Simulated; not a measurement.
`C[BH][ZnH]` + `N=CO` → `O/C=[N]/[ZnH]` + `BC`  (cleavage of the Zn–B bond)

Gas-phase electronic energies from the program, PBE0-D4/def2-TZVP geometries. CCSD(T)/CBS is the MP2 limit (def2-TZVPP, def2-QZVPP) plus CCSD(T) − MP2 in def2-TZVPP, frozen cores. This one scheme is used for every species. DFT in def2-TZVPP. Scalar relativity is left out up to krypton. One conformer a species, not always the lowest.

`C[BH][ZnH]`:

```xyz
8

C    -0.037    0.636    1.013
B     0.471   -0.408   -0.023
Zn   -0.483   -0.915   -1.809
H    -1.093    0.909    0.975
H     0.261    0.436    2.046
H     0.527    1.544    0.725
H     1.545   -0.898    0.221
H    -1.191   -1.304   -3.147
```

`N=CO`:

Cartesian coordinates in Å:
```
N -0.516 -0.847 -0.305
C 0.261 0.125 -0.112
O 0.050 1.021 0.856
H -0.201 -1.422 -1.079
H 1.167 0.370 -0.669
H -0.761 0.753 1.311
```

`O/C=[N]/[ZnH]`:

```xyz
7

O    -0.182    1.915   -0.773
C     0.299    0.717   -0.380
N    -0.401   -0.160    0.168
Zn   -0.054   -1.829    0.795
H    -1.122    1.911   -0.538
H     1.367    0.681   -0.630
H     0.093   -3.235    1.359
```

`BC`:

Z-matrix (Å, degrees):
```
C
B 1 1.548
H 1 1.091 2 115.2
H 1 1.105 2 103.3 3 -114.8
H 1 1.091 2 115.2 3 130.4
H 2 1.199 1 120.9 3 -157.0
H 2 1.199 1 120.9 3 26.7
```

```json
{"species": "`C[BH][ZnH]`", "RPA@PBE/def2-TZVPP energy (Eh)": "-1844.34787"}
{"species": "`N=CO`", "RPA@PBE/def2-TZVPP energy (Eh)": "-169.89791"}
{"species": "`O/C=[N]/[ZnH]`", "RPA@PBE/def2-TZVPP energy (Eh)": "-1948.28406"}
{"species": "`BC`", "RPA@PBE/def2-TZVPP energy (Eh)": "-65.98303"}
```

(1) Work out ΔE.

Largest T1 diagnostic among the species: 0.017.

Answers

(1) ΔE = (-1948.28406) + (-65.98303) − (-1844.34787) − (-169.89791) = -0.02131 Eh = -55.9 kJ/mol. CCSD(T)/CBS gives -57.6 kJ/mol.

From BLYP to BHLYP (50 % exact exchange), in def2-TZVPP and without D4, ΔE moves by −3.8 kJ/mol. Leaving LDA and LC-ωPBE aside and taking each functional with its dispersion term where it has one, the values, not all of them listed here, spread over 14.6 kJ/mol, from B2PLYP to PBE-D4. At CCSD(T), def2-SVP lies +4.3 kJ/mol from the extrapolated value and def2-TZVPP −0.8 kJ/mol.

Wall-clock times of runs on species here (6 to 8 atoms): CCSD(T)/def2-SVP single point (2 runs), 0.55 to 0.81 s each on 2 threads; LC-wPBE/def2-TZVPP single point (4 runs), 0.9 to 2.7 s each on 2 threads; PBE0-D4/def2-TZVPP single point (4 runs), 0.85 to 3.1 s each on 2 threads; CCSD(T)/def2-TZVPP single point (2 runs), 7 to 8 s each on 2 threads; PBE0-D4/def2-TZVP vibrational analysis (4 runs), 23 s to 1.7 min each on 2 threads; CCSD(T)/def2-QZVPP single point (2 runs), 6.5 s to 9.2 min each on 2 threads, plus one NVIDIA H100 GPU for one of the runs. They ran on various Arm Neoverse and Intel Xeon processors (where recorded). Some hosts and some GPUs were shared, and the program was a development build.
